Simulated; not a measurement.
Polarisabilities and homonuclear dispersion coefficients (atomic units). Level of theory: scalar-relativistic Kohn-Sham, LDA (Slater exchange, VWN5 correlation), spin-unpolarised, spherical densities, finite nucleus; Fermi nuclear charge, rms radius of each element as measured or else 0.836 A^(1/3) + 0.57 fm (a radial shooting solver on a logarithmic mesh with Libxc functionals). Response by self-consistent Sternheimer equations with the Hartree and adiabatic LDA kernel, the relativistic mass of each level held fixed and spin-orbit coupling left out. For heavy and open-shell atoms this level of theory can miss by tens of per cent. "Uncoupled" leaves out the induced potential. Quadrupole and octupole values are given only where no p, d or f shell is open.

species,configuration,alpha1 (bohr^3),"alpha1, uncoupled",alpha2 (bohr^5),alpha3 (bohr^7),C6,C8,recommended alpha1
H,1s1,7.537,7.570,39.63,509.8,13.45,391.0,4.50711 +/- 3e-05
Ti,[Ar] 3d2 4s2,93.52,180.6,-,-,1052,-,87 +/- 10
B,[He] 2s2 2p1,25.04,37.07,-,-,124.0,-,20.5 +/- 0.1
Zn,[Ar] 3d10 4s2,36.15,64.05,294.3,4492,257.4,11700,38.67 +/- 0.3
Br+,[Ar] 3d10 4s2 4p4,12.69,19.67,-,-,79.16,-,-
La,[Xe] 5d1 6s2,184.3,362.8,-,-,3259,-,215 +/- 20

Recommended values: Schwerdtfeger and Nagle, table of static dipole polarisabilities (2023 update), measured or computed.

Beside tabulated values, note that spin-unpolarised runs miss the spin-polarisation part of the exchange energy of open shells.

Run times: 6 timed runs behind this needed 0.07 to 0.63 s of wall time each (median 0.39 s), on one thread (processor not recorded).
